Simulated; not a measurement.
Consider the ligand exchange at the Si–C bond: `[SiH3][CH2][AlH][SiH3]` + `[OH][GaH][F]` → `[F][GaH][O][SiH3]` + `[CH3][AlH][SiH3]`.

Calculated with an electronic-structure code (gas phase, PBE0-D4/def2-TZVP geometries, no zero-point term in ΔE). CCSD(T)/CBS is the MP2 limit (def2-TZVPP, def2-QZVPP) plus CCSD(T) − MP2 in def2-TZVPP, frozen cores. Functionals use def2-TZVPP. B3LYP here is the variant with VWN-RPA as its local correlation; programs differ in this. For Ga outer-core shells are correlated without core-valence functions, which leaves a few kJ/mol of doubt a bond. Scalar relativity is left out up to krypton. Each species was taken in one conformer, which may not be the lowest.

(1) Is it downhill or uphill in electronic energy at CCSD(T)/CBS, and by how much? (Estimate.)

(2) What do these levels give: PBE-D4, r2SCAN-D4, ωB97M-V, PBE0, B3LYP, MP2/def2-TZVPP, SCS-MP2/def2-TZVPP, CCSD(T)/def2-TZVPP, HF/def2-QZVPP, MP2/def2-QZVPP, SCS-MP2/def2-QZVPP, HF/CBS(def2)? (An estimate is asked.)

Largest T1 diagnostic among the species: 0.015.

## Answers

(1) Computed: Downhill: ΔE = -95.3 kJ/mol.

(2) The program gave: PBE-D4 -82.2, r2SCAN-D4 -94.3, ωB97M-V -95.6, PBE0 -88.8, B3LYP -102.6, MP2/def2-TZVPP -97.2, SCS-MP2/def2-TZVPP -102.4, CCSD(T)/def2-TZVPP -96.7, HF/def2-QZVPP -122.5, MP2/def2-QZVPP -96.8, SCS-MP2/def2-QZVPP -102.0, HF/CBS(def2) -122.7 kJ/mol.

From PBE to PBE0 (25 % exact exchange), in def2-TZVPP and without D4, ΔE moves by −5.1 kJ/mol. In def2-TZVPP, CCSD(T) changes the Hartree–Fock value by +24.7 kJ/mol (the triples alone add +3.5 kJ/mol) and MP2 changes it by +24.2 kJ/mol.

Wall-clock times of runs on species here (5 to 13 atoms): PBE-D4/def2-TZVPP single point (4 runs), 2 to 4.8 s each on 2 to 4 threads; PBE0-D4/def2-TZVP vibrational analysis (3 runs), 32 s to 1.8 min each on 2 threads, plus one NVIDIA H100 GPU for one of the runs. They ran on AMD EPYC 7R13 or Arm Neoverse N1 (where recorded). Some hosts and some GPUs were shared, so the times are rough. The program was a development build.
